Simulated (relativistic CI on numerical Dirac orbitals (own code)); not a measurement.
## Forbidden lines of Cn⁸⁴⁺

Calculated at this level of theory: Dirac-Coulomb-Breit CI, orbitals from a KLI potential per configuration, QED by a radiative potential, unscaled Slater integrals (own radial code, finite nucleus).

Configurations in the expansion (outside the closed core [Ne] 3s2): 3p6 3d10, 3p6 3d9 4s, 3p6 3d9 4p, 3p6 3d9 4d, 3p5 3d10 4s, 3p6 3d9 4f, 3p6 3d8 4s2, 3p6 3d8 4s 4p, 3p5 3d10 4p, 3p6 3d8 4s 4d, 3p6 3d9 5s, 3p6 3d8 4p2, 3p5 3d9 4s2, 3p5 3d10 4d, 3p6 3d9 5p, 3p5 3d10 4f. Levels of other configurations are missing.

```csv
λ vac (Å),Lower,Upper,Type,A (s⁻¹),log gf
1.7439,3p6 3d10 1S_0 [1],3p5 3d10 4f 1D_2 [79],E2,1.21e+13,-1.56
1.7614,3p6 3d10 1S_0 [1],3p5 3d10 4f 3D_2 [74],E2,5.49e+11,-2.89
2.0397,3p6 3d10 1S_0 [1],3p6 3d9 4d 3D_2 [50],E2,1.66e+11,-3.29
2.0897,3p6 3d10 1S_0 [1],3p6 3d9 4f 1D°_2 [42],M2,7.47e+10,-3.61
2.2113,3p6 3d10 1S_0 [1],3p6 3d9 4d 1D_2 [25],E2,6.39e+11,-2.63
2.3363,3p6 3d10 1S_0 [1],3p5 3d10 4p 3D_2 [17],E2,6.80e+11,-2.56
2.3393,3p6 3d10 1S_0 [1],3p5 3d10 4p 3P_1 [16],M1,8.02e+10,-3.70
2.7451,3p6 3d9 4s 3D_2 [7],3p6 3d8 4s2 3P_0 [141],E2,2.56e+11,-3.54
2.7603,3p6 3d9 4s 3D_3 [2],3p6 3d8 4s2 3P_1 [119],E2,1.17e+11,-3.40
2.7639,3p6 3d9 4s 3D_3 [2],3p6 3d8 4s2 1G_4 [118],E2,3.66e+10,-3.42
2.7664,3p6 3d9 4s 1D_2 [3],3p6 3d8 4s2 1G_4 [118],E2,8.63e+10,-3.05
2.7671,3p6 3d9 4s 3D_3 [2],3p6 3d8 4s2 3P_2 [117],E2,1.00e+11,-3.24
2.7696,3p6 3d9 4s 1D_2 [3],3p6 3d8 4s2 3P_2 [117],E2,2.23e+10,-3.89
2.7711,3p6 3d9 4s 3D_1 [6],3p6 3d8 4s2 3F_2 [140],E2,6.98e+10,-3.40
2.7723,3p6 3d9 4s 3D_2 [7],3p6 3d8 4s2 3F_2 [140],E2,1.73e+11,-3.00
2.7725,3p6 3d9 4p 3F°_3 [5],3p6 3d8 4s 4p 3H°_5 [129],E2,1.00e+11,-2.90
2.7777,3p6 3d9 4s 3D_3 [2],3p6 3d8 4s2 3F_3 [116],E2,7.27e+10,-3.23
2.7802,3p6 3d9 4s 1D_2 [3],3p6 3d8 4s2 3F_3 [116],E2,4.93e+10,-3.40
2.8039,3p6 3d10 1S_0 [1],3p6 3d9 4s 3D_2 [7],E2,9.54e+10,-3.25
3.0676,3p6 3d9 4s 1D_2 [3],3p6 3d8 4s2 1S_0 [96],E2,2.02e+11,-3.55
3.0737,3p6 3d9 4p 3F°_3 [5],3p6 3d8 4s 4p 3P°_1 [108],E2,7.54e+10,-3.49
3.0872,3p6 3d9 4s 3D_1 [6],3p6 3d8 4s2 3P_1 [119],E2,8.72e+10,-3.43
3.0932,3p6 3d9 4s 3D_2 [7],3p6 3d8 4s2 1G_4 [118],E2,9.73e+10,-2.90
3.0943,3p6 3d9 4s 3D_3 [2],3p6 3d8 4s2 1D_2 [95],E2,3.78e+10,-3.57
3.0957,3p6 3d9 4s 3D_1 [6],3p6 3d8 4s2 3P_2 [117],E2,6.90e+10,-3.31
3.0972,3p6 3d9 4s 3D_2 [7],3p6 3d8 4s2 3P_2 [117],E2,2.67e+10,-3.72
3.0974,3p6 3d9 4s 1D_2 [3],3p6 3d8 4s2 1D_2 [95],E2,1.53e+11,-2.96
3.1016,3p6 3d9 4p 3P°_2 [4],3p6 3d8 4s 4p 3D°_1 [106],E2,1.14e+11,-3.31
3.1031,3p6 3d9 4p 3F°_3 [5],3p6 3d8 4s 4p 1D°_2 [105],E2,1.20e+11,-3.06
3.1043,3p6 3d9 4p 3F°_3 [5],3p6 3d8 4s 4p 3D°_3 [104],E2,4.78e+10,-3.32
3.1076,3p6 3d9 4s 3D_3 [2],3p6 3d8 4s2 3F_4 [94],E2,1.29e+11,-2.78
3.1090,3p6 3d9 4s 3D_1 [6],3p6 3d8 4s2 3F_3 [116],E2,3.75e+10,-3.42
3.1105,3p6 3d9 4s 3D_2 [7],3p6 3d8 4s2 3F_3 [116],E2,5.56e+10,-3.25
3.1108,3p6 3d9 4s 1D_2 [3],3p6 3d8 4s2 3F_4 [94],E2,5.99e+10,-3.11
3.1134,3p6 3d9 4p 3D°_3 [13],3p6 3d8 4s 4p 3F°_4 [159],E2,5.02e+10,-3.18
3.1142,3p6 3d9 4p 3P°_2 [4],3p6 3d8 4s 4p 3D°_3 [103],E2,1.57e+11,-2.80
3.1153,3p6 3d9 4p 3F°_3 [5],3p6 3d8 4s 4p 3D°_3 [103],E2,2.62e+10,-3.57
3.1153,3p6 3d9 4p 3P°_2 [4],3p6 3d8 4s 4p 3D°_2 [101],E2,7.14e+10,-3.28
3.1160,3p6 3d9 4p 3F°_3 [5],3p6 3d8 4s 4p 3F°_4 [102],E2,1.41e+11,-2.73
3.1186,3p6 3d9 4p 3F°_3 [5],3p6 3d8 4s 4p 3G°_5 [100],E2,1.65e+10,-3.58
3.1191,3p6 3d9 4p 3F°_4 [12],3p6 3d8 4s 4p 5F°_5 [153],E2,6.83e+10,-2.96
3.1248,3p6 3d9 4p 3F°_4 [12],3p6 3d8 4s 4p 5G°_6 [151],E2,1.63e+10,-3.51
3.1294,3p6 3d9 4p 3P°_2 [4],3p6 3d8 4s 4p 5D°_4 [99],E2,2.66e+10,-3.45
3.1304,3p6 3d9 4p 3F°_3 [5],3p6 3d8 4s 4p 5D°_4 [99],E2,2.82e+10,-3.43
3.1402,3p6 3d10 1S_0 [1],3p6 3d9 4s 1D_2 [3],E2,1.13e+11,-3.08
```

Terms are leading LS components. Brackets give the number of a level in order of energy, since labels repeat. The list gives strong lines, with weight on those to low levels, among the lowest 200 of 465 levels, so that lines to higher ones, which can be the strongest, are missing. Levels whose partners in the same complex of configurations lie outside the list can be far off, and so can their lines. Rates are taken at the computed energies, electric ones in the length gauge.

At this charge energies of transitions that change n are usually good to better than 1 %, and those within a shell (Δn = 0) to a few per cent.

LS names give the leading component of a level, which can be under half, so a name can repeat, a term be missing and a line seem to break the LS rules.

The run behind this needed 1.4 s of wall time on one thread (processor not recorded).
